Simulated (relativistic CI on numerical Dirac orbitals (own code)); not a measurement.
Ne3+ to Og3+: a trend down a group

Calculated at this level of theory: Dirac-Coulomb-Breit CI, separate exchange-only KLI orbitals for each configuration, model QED, valence Slater integrals scaled by 0.85 (own radial code, finite nucleus).

Each species is treated in one configuration, given outside its closed core. Radial values are for the open shell of highest l, unscaled and averaged over j; ζ includes the Breit term. Labels give the leading LS character, summed over repeated terms.

```csv
Ion,Configuration,Its lowest level,LS weight (%),Next level,E (cm⁻¹),g_J,g√(J(J+1)),ζ (cm⁻¹)
Ne3+,2p3,4S°_3/2,100,2D°_5/2,37859,2.002,3.88,678.2
Ar3+,3p3,?,?,?,?,?,?,?
Kr3+,4p3,4S°_3/2,98,2D°_3/2,18138,1.987,3.85,4472
Xe3+,5p3,4S°_3/2,87,2D°_3/2,14758,1.898,3.68,8744
Rn3+,6p3,J = 3/2 (mixed),43,2D°_3/2,30887,1.508,2.92,25790
Og3+,7p3,J = 3/2 (mixed),47,4S°_3/2,93509,1.370,2.65,69120
```

Question: Fill in the row of Ar3+.

Answer: Its lowest level 4S°_3/2; LS weight (%) 100; Next level 2D°_3/2; E (cm⁻¹) 21869; g_J 2.001; g√(J(J+1)) 3.88; ζ (cm⁻¹) 1214.

With one configuration, terms of near-neutral atoms and ions can be 10 to 25 % off, and close levels can change places.

ζ grows 102-fold down the group, which carries the coupling from LS towards jj.

Time and hardware: 6 timed runs behind this took 0.07 to 0.29 s of wall time each (median 0.12 s), on one thread (processor not recorded).
